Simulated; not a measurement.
A set of 12 reactions (silylene extrusion), with CCSD(T)/CBS values in kJ/mol:

```
                                                  reaction     ΔE
        `N[SiH]([SiH3])[SnH3]` → `[SiH3][SnH3]` + `N[SiH]`  150.5
                           `CO[SiH2]BO` → `BO` + `CO[SiH]`  160.7
                        `O=C[SiH](O)S` → `O=CO` + `[SiH]S`  217.6
                        `OBC(F)[SiH3]` → `OBCF` + `[SiH2]`  225.9
                        `B/C=C/[SiH3]` → `BC=C` + `[SiH2]`  231.6
                          `B[Si](C)(N)O` → `BN` + `C[Si]O`   75.4
                           `FCN[SiH2]F` → `NCF` + `F[SiH]`  267.4
`[NH2][Al]([SiH3])[SiH2]O` → `[NH2][AlH][SiH3]` + `O[SiH]`  175.7
                             `CO[SiH2]F` → H–F + `CO[SiH]`  331.6
         `O[SiH2]S[SiH](Cl)Cl` → `O[SiH]` + `S[SiH](Cl)Cl`  265.6
               `C[SiH2][SnH2][F]` → `C[SiH]` + `[F][SnH3]`  267.1
       `N[Si@@H](F)O[Si@@H](N)F` → `N[Si]F` + `N[SiH](O)F`  267.6
```

Gas-phase electronic energies from the program, PBE0-D4/def2-TZVP geometries. CCSD(T)/CBS adds triple-zeta CCSD(T) − MP2 to the extrapolated MP2 energy (def2 sets, frozen cores). This one scheme is used for every species. DFT in def2-TZVPP. B3LYP here is the variant with VWN-RPA as its local correlation; programs differ in this. def2 core potentials past Kr. For Sn outer-core shells are correlated without core-valence functions, which leaves a few kJ/mol of doubt a bond. One conformer a species, not always the lowest.

Give the mean, mean absolute and largest difference (level minus CCSD(T)/CBS, kJ/mol) for: PBE-D4, PBE0-D4, B3LYP-D4, ωB97X-V, ωB97M-V, B2PLYP, r2SCAN, B3LYP, HF/def2-TZVPP, CCSD(T)/def2-TZVPP, HF/def2-QZVPP, SCS-MP2/def2-QZVPP, HF/CBS(def2), MP2/CBS(def2). (An estimate is asked.)

The calculation gave: 
| level | mean | mean absolute | largest |
| --- | --- | --- | --- |
| PBE-D4 | -5.5 | 11.1 | -27.1 |
| PBE0-D4 | 6.9 | 9.5 | 17.7 |
| B3LYP-D4 | -7.8 | 7.8 | -16.5 |
| ωB97X-V | 7.0 | 7.1 | 11.9 |
| ωB97M-V | -9.3 | 9.3 | -13.8 |
| B2PLYP | -9.7 | 9.8 | -16.2 |
| r2SCAN | 11.6 | 12.6 | 20.3 |
| B3LYP | -22.0 | 22.0 | -32.0 |
| HF/def2-TZVPP | -12.3 | 17.8 | -27.8 |
| CCSD(T)/def2-TZVPP | -7.1 | 7.1 | -11.8 |
| HF/def2-QZVPP | -11.7 | 17.9 | -27.9 |
| SCS-MP2/def2-QZVPP | 3.4 | 4.5 | 11.1 |
| HF/CBS(def2) | -11.6 | 18.0 | -27.9 |
| MP2/CBS(def2) | 15.6 | 15.6 | 22.8 |

The largest T1 diagnostic in the set is 0.016, for `[SiH]S` (customary mark 0.02).

CCSD(T)/CBS is a level of theory with its own doubt, and the functionals carry their triple-zeta basis error, so these figures describe this set and don't rank the functionals.

Wall-clock times of runs on species here (2 to 13 atoms): PBE-D4/def2-TZVPP single point (33 runs), 0.2 to 12 s each on 2 to 4 threads, plus one NVIDIA H100 GPU for one of the runs; B97M-V/def2-TZVPP single point (27 runs), 0.45 to 33 s each on 2 to 4 threads; MP2/def2-QZVPP single point (20 runs), 3.6 to 38 s each on 2 to 4 threads, plus one NVIDIA H100 GPU for 2 of the runs; PBE0-D4/def2-TZVP vibrational analysis (26 runs), 0.9 s to 4 min each on 2 to 4 threads. They ran on various AMD EPYC, Arm Neoverse and Intel Xeon processors (where recorded). Some hosts and some GPUs were shared, so the times are rough. The program was a development build.
